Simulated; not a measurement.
The actinium ion Ac3+, 86 electrons, occupied as [Rn] (the NIST ground configuration).

Method: Dirac Kohn-Sham, PBE, spin-unpolarised, spherical densities, point nucleus; computed with a radial shooting solver on a logarithmic mesh with Libxc functionals.

Energy parts (eV):
total: -701640.52
kinetic: 846331.53
electron-nucleus: -1797430.59
Hartree: 261703.04
exchange-correlation: -12244.51

Orbitals (lengths in bohr, moments of r in powers of bohr; r(max) is where P^2 peaks; r(90%) holds 90 % of the orbital's charge):
orbital  occ.  eigenvalue (eV)    r(max)  r(90%)      <r^2>
1s1/2       2        -106913.1  0.008600  0.0264  0.0002867
2s1/2       2        -19732.93   0.05100  0.0938   0.004250
2p1/2       2        -19003.33   0.03671  0.0815   0.002950
2p3/2       4        -15751.90   0.04527  0.0945   0.004120
3s1/2       2        -4935.960    0.1438   0.228    0.02749
3p1/2       2        -4605.750    0.1334   0.220    0.02479
3p3/2       4        -3863.271    0.1504   0.244    0.03097
3d3/2       4        -3335.945    0.1160   0.219    0.02335
3d5/2       6        -3182.862    0.1206   0.226    0.02500
4s1/2       2        -1242.654    0.3208   0.484     0.1287
4p1/2       2        -1095.639    0.3172   0.488     0.1290
4p3/2       4        -905.4480    0.3507   0.538     0.1575
4d3/2       4        -669.9929    0.3393   0.550     0.1587
4d5/2       6        -634.7553    0.3491   0.566     0.1680
4f5/2       6        -326.2464    0.3000   0.587     0.1665
4f7/2       8        -317.3714    0.3043   0.595     0.1714
5s1/2       2        -283.4595    0.6750    1.01     0.5711
5p1/2       2        -228.2073    0.6978    1.07     0.6282
5p3/2       4        -185.5442    0.7699    1.18     0.7694
5d3/2       4        -105.1926    0.8437    1.38      1.014
5d5/2       6         -99.0135    0.8682    1.42      1.078
6s1/2       2         -61.8759     1.463    2.26      2.823
6p1/2       2         -46.3674     1.606    2.54      3.536
6p3/2       4         -39.3271     1.792    2.84      4.402

The highest occupied level is 6p3/2 at -39.327 eV. Summed over all electrons, <r^2> = 51.99 bohr^2, which gives a Langevin (diamagnetic) susceptibility term of -41.2 x 10^-6 cm^3/mol. For comparison, the ionisation energy in NIST's Atomic Spectra Database is 45 eV (semi-empirical). In exact Kohn-Sham theory the highest level is minus the ionisation energy, but local and semilocal functionals leave it too shallow, through self-interaction and a potential that decays too fast; potentials with the right tail come closer. The density falls to 0.001 e/bohr^3 at r = 3.70 bohr.

Timing: the calculation behind this took 0.15 s (wall time) on one thread (processor not recorded).
